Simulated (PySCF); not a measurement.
Isomers of C6H11ClO.

All values: PBE0/pcSseg-1 (PySCF) at GFN2-xTB geometries, gas phase, one conformer each.

Problem. Rank by HOMO–LUMO gap, highest first.
A. `[CH3:1][CH2:2][C:3]([CH3:4])([CH3:5])[C:6](=[O:7])[Cl:8]` with C1–C2–C3–C4 -62°, C2–C3–C6–O7 -122°
B. `[CH3:1][CH2:2][C@@H:3]1[CH2:4][O:5][CH2:6][C@@H:7]1[Cl:8]` with C1–C2–C3–C4 -178°, C2–C3–C4–O5 -166°, C3–C4–O5–C6 38°, C4–O5–C6–C7 -20°, O5–C6–C7–Cl8 115°
C. `[OH:1][C@H:2]1[CH2:3][CH2:4][C@@H:5]([Cl:6])[CH2:7][CH2:8]1` with H–O1–C2–C3 -62°, O1–C2–C3–C4 -178°, C2–C3–C4–C5 -56°, C3–C4–C5–Cl6 -68°, C4–C5–C7–C8 -54°
D. `[CH3:1][C@@H:2]1[CH2:3][CH2:4][C@H:5]([CH2:6][Cl:7])[O:8]1` with C4–C5–C6–Cl7 63°, C1–C2–C3–C4 -87°, C2–C3–C4–C5 -29°, C3–C4–C5–C6 135°, C4–C5–O8–C2 7°
E. `[CH3:1][CH2:2][C@H:3]([CH3:4])[CH2:5][C:6](=[O:7])[Cl:8]` with C1–C2–C3–C4 -68°, C2–C3–C5–C6 -72°, C3–C5–C6–O7 -11°

Solution. C (8.57 eV), D (8.42 eV), B (8.26 eV), E (7.55 eV), A (7.40 eV).

Problem. Rank by the highest IAO charge on any atom, lowest value first.
A. `[CH3:1][CH2:2][C@H:3]([CH3:4])[CH2:5][C:6](=[O:7])[Cl:8]` with C1–C2–C3–C4 -68°, C2–C3–C5–C6 -72°, C3–C5–C6–O7 -11°
B. `[CH3:1][CH2:2][C@@H:3]1[CH2:4][O:5][CH2:6][C@@H:7]1[Cl:8]` with C1–C2–C3–C4 -178°, C2–C3–C4–O5 -166°, C3–C4–O5–C6 38°, C4–O5–C6–C7 -20°, O5–C6–C7–Cl8 115°
C. `[OH:1][C@H:2]1[CH2:3][CH2:4][C@@H:5]([Cl:6])[CH2:7][CH2:8]1` with H–O1–C2–C3 -62°, O1–C2–C3–C4 -178°, C2–C3–C4–C5 -56°, C3–C4–C5–Cl6 -68°, C4–C5–C7–C8 -54°

Solution. B (+0.162 e), C (+0.343 e), A (+0.377 e).

Problem. Rank by LUMO energy, highest first.
A. `[CH3:1][CH2:2][C@@H:3]1[CH2:4][O:5][CH2:6][C@@H:7]1[Cl:8]` with C1–C2–C3–C4 -178°, C2–C3–C4–O5 -166°, C3–C4–O5–C6 38°, C4–O5–C6–C7 -20°, O5–C6–C7–Cl8 115°
B. `[CH3:1][C@@H:2]1[CH2:3][CH2:4][C@H:5]([CH2:6][Cl:7])[O:8]1` with C4–C5–C6–Cl7 63°, C1–C2–C3–C4 -87°, C2–C3–C4–C5 -29°, C3–C4–C5–C6 135°, C4–C5–O8–C2 7°
C. `[CH3:1][CH:2]([CH3:3])[CH2:4][CH2:5][C:6](=[O:7])[Cl:8]` with C1–C2–C4–C5 64°, C2–C4–C5–C6 174°, C4–C5–C6–O7 4° (4-methylvaleryl chloride)

Solution. B (0.99 eV), A (0.82 eV), C (-0.93 eV).

All values together:

```json
{"SMILES": "C[C@@H]1CC[C@H](CCl)O1", "μ (D)": "2.18", "HOMO (eV)": "-7.42", "LUMO (eV)": "0.99", "lowest IAO charge (e)": "-0.437 (C)", "highest IAO charge (e)": "+0.169 (H)", "lowest Hirshfeld charge (e)": "-0.146 (O)", "highest Hirshfeld charge (e)": "+0.049 (H)"}
{"SMILES": "CC(C)(C)CC(=O)Cl", "μ (D)": "2.97", "HOMO (eV)": "-8.40", "LUMO (eV)": "-1.01", "lowest IAO charge (e)": "-0.424 (C)", "highest IAO charge (e)": "+0.380 (C)", "lowest Hirshfeld charge (e)": "-0.170 (O)", "highest Hirshfeld charge (e)": "+0.200 (C)"}
{"SMILES": "CC(C)CCC(=O)Cl", "μ (D)": "3.20", "HOMO (eV)": "-8.53", "LUMO (eV)": "-0.93", "lowest IAO charge (e)": "-0.420 (C)", "highest IAO charge (e)": "+0.379 (C)", "lowest Hirshfeld charge (e)": "-0.190 (O)", "highest Hirshfeld charge (e)": "+0.194 (C)"}
{"SMILES": "CCC[C@H](C)C(=O)Cl", "μ (D)": "2.99", "HOMO (eV)": "-8.43", "LUMO (eV)": "-0.97", "lowest IAO charge (e)": "-0.416 (C)", "highest IAO charge (e)": "+0.371 (C)", "lowest Hirshfeld charge (e)": "-0.188 (O)", "highest Hirshfeld charge (e)": "+0.196 (C)"}
{"SMILES": "CCC(CC)C(=O)Cl", "μ (D)": "3.04", "HOMO (eV)": "-8.41", "LUMO (eV)": "-1.03", "lowest IAO charge (e)": "-0.421 (C)", "highest IAO charge (e)": "+0.367 (C)", "lowest Hirshfeld charge (e)": "-0.192 (O)", "highest Hirshfeld charge (e)": "+0.196 (C)"}
{"SMILES": "O[C@H]1CC[C@@H](Cl)CC1", "μ (D)": "1.35", "HOMO (eV)": "-7.64", "LUMO (eV)": "0.94", "lowest IAO charge (e)": "-0.550 (O)", "highest IAO charge (e)": "+0.343 (H)", "lowest Hirshfeld charge (e)": "-0.228 (O)", "highest Hirshfeld charge (e)": "+0.160 (H)"}
{"SMILES": "CCC(C)(C)C(=O)Cl", "μ (D)": "3.09", "HOMO (eV)": "-8.31", "LUMO (eV)": "-0.91", "lowest IAO charge (e)": "-0.422 (C)", "highest IAO charge (e)": "+0.364 (C)", "lowest Hirshfeld charge (e)": "-0.189 (O)", "highest Hirshfeld charge (e)": "+0.195 (C)"}
{"SMILES": "CC[C@@H]1COC[C@@H]1Cl", "μ (D)": "1.68", "HOMO (eV)": "-7.43", "LUMO (eV)": "0.82", "lowest IAO charge (e)": "-0.418 (C)", "highest IAO charge (e)": "+0.162 (H)", "lowest Hirshfeld charge (e)": "-0.157 (O)", "highest Hirshfeld charge (e)": "+0.049 (H)"}
{"SMILES": "CC[C@H](C)CC(=O)Cl", "μ (D)": "3.00", "HOMO (eV)": "-8.51", "LUMO (eV)": "-0.96", "lowest IAO charge (e)": "-0.418 (C)", "highest IAO charge (e)": "+0.377 (C)", "lowest Hirshfeld charge (e)": "-0.186 (O)", "highest Hirshfeld charge (e)": "+0.195 (C)"}
```

Conformers: `[CH3:1][C@@H:2]1[CH2:3][CH2:4][C@H:5]([CH2:6][Cl:7])[O:8]1` with C4–C5–C6–Cl7 63°, C1–C2–C3–C4 -87°, C2–C3–C4–C5 -29°, C3–C4–C5–C6 135°, C4–C5–O8–C2 7°; `[CH3:1][C:2]([CH3:3])([CH3:4])[CH2:5][C:6](=[O:7])[Cl:8]` with C2–C5–C6–O7 2°; `[CH3:1][CH:2]([CH3:3])[CH2:4][CH2:5][C:6](=[O:7])[Cl:8]` with C1–C2–C4–C5 64°, C2–C4–C5–C6 174°, C4–C5–C6–O7 4°; `[CH3:1][CH2:2][CH2:3][C@H:4]([CH3:5])[C:6](=[O:7])[Cl:8]` with C1–C2–C3–C4 180°, C2–C3–C4–C5 -173°, C3–C4–C6–O7 25°; `[CH3:1][CH2:2][CH:3]([CH2:4][CH3:5])[C:6](=[O:7])[Cl:8]` with C1–C2–C3–C4 -174°, C2–C3–C4–C5 174°, C2–C3–C6–O7 61°; `[OH:1][C@H:2]1[CH2:3][CH2:4][C@@H:5]([Cl:6])[CH2:7][CH2:8]1` with H–O1–C2–C3 -62°, O1–C2–C3–C4 -178°, C2–C3–C4–C5 -56°, C3–C4–C5–Cl6 -68°, C4–C5–C7–C8 -54°; `[CH3:1][CH2:2][C:3]([CH3:4])([CH3:5])[C:6](=[O:7])[Cl:8]` with C1–C2–C3–C4 -62°, C2–C3–C6–O7 -122°; `[CH3:1][CH2:2][C@@H:3]1[CH2:4][O:5][CH2:6][C@@H:7]1[Cl:8]` with C1–C2–C3–C4 -178°, C2–C3–C4–O5 -166°, C3–C4–O5–C6 38°, C4–O5–C6–C7 -20°, O5–C6–C7–Cl8 115°; `[CH3:1][CH2:2][C@H:3]([CH3:4])[CH2:5][C:6](=[O:7])[Cl:8]` with C1–C2–C3–C4 -68°, C2–C3–C5–C6 -72°, C3–C5–C6–O7 -11°.

Timing: 9 timed runs behind this (PBE0/pcSseg-1 NMR shielding; inputs of 19 atoms) took 31 s to 2 min of wall time each (median 51 s), on one thread of Arm Neoverse V1 (where recorded). Some hosts were shared, so the times are rough.
